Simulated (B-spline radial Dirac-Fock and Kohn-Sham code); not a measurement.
## 1s emission of Pu

System: neutral plutonium, configuration [Rn] 5f6 7s2.

Calculated with a radial B-spline solver, using independent-particle radiative and Coulomb Auger rates from relativistic LDA hole-state orbitals, with Dirac-Fock energies.

```
line  multipole  energy (eV)  rate (s⁻¹)  share (%)  tabulated share (%)
K-L1         M1      98668.0    2.03e+14      0.135                    –
K-L2         E1      99514.8    4.51e+16       30.0                 30.0
K-L3         E1     103725.2    7.16e+16       47.6                 47.5
K-M1         M1     115840.6    6.53e+13     0.0434                    –
K-M2         E1     116223.7    8.18e+15       5.44                 5.65
K-M3         E1     117207.7    1.62e+16       10.8                 11.1
K-M4         E2     117807.4    3.04e+14      0.202                    –
K-M5         E2     118002.2    3.43e+14      0.228                    –
K-N2         E1     120389.2    2.06e+15       1.37                 1.46
K-N3         E1     120650.8    4.24e+15       2.82                 3.00
K-N4         E2     120928.3    9.08e+13     0.0604                    –
K-N5         E2     120976.1    1.03e+14     0.0684                    –
K-O2         E1     121494.8    5.07e+14      0.337                    –
K-O3         E1     121557.3    1.04e+15      0.691                    –
K-O5         E2     121673.0    2.18e+13     0.0145                    –
K-P2         E1     121750.2    8.72e+13     0.0580                    –
K-P3         E1     121760.4    1.62e+14      0.108                    –
```

The listed lines hold 100.0 % of the radiative rate. The radiative width is 99.0 eV in the length form and 101 eV in the velocity form; the two differ because the transition energies are not eigenvalue differences of the potential that gave the orbitals. Kα2/Kα1 is 0.630 and Kβ/Kα is 0.286; a single-potential model such as this gives Kβ/Kα some per cent low, since it omits exchange and overlap corrections. Tabulated shares: Scofield radiative rates as tabulated in xraylib 4.2.
